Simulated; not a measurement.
C₂H₅AsS (`C[As]1CS1`). Total charge 0; spin multiplicity 1. Correlated methods include outer-core shells of As, which these sets cover unevenly. Scalar relativity is left out up to krypton.

Cartesian coordinates in Å:
```
C -0.813 -0.934 -0.732
As 0.655 0.349 -1.001
C 0.984 0.795 0.877
S -0.106 2.057 0.203
H -1.332 -0.724 0.202
H -1.513 -0.855 -1.564
H -0.399 -1.946 -0.715
H 0.538 0.131 1.611
H 1.987 1.128 1.119
```

(1) Give the diagnostics of a CCSD(T)/def2-TZVPP run (frozen core, the Gaussian-basis code of the program). (Best estimate.)

Results:

(1) Computed: T1 = 0.0114, largest single amplitude 0.022, largest double 0.063, (T) share of the correlation energy 4.5 %, 9 CCSD cycles. The RHF solution is stable towards an unrestricted one. T1 lies under the customary mark of 0.02 for closed shells.
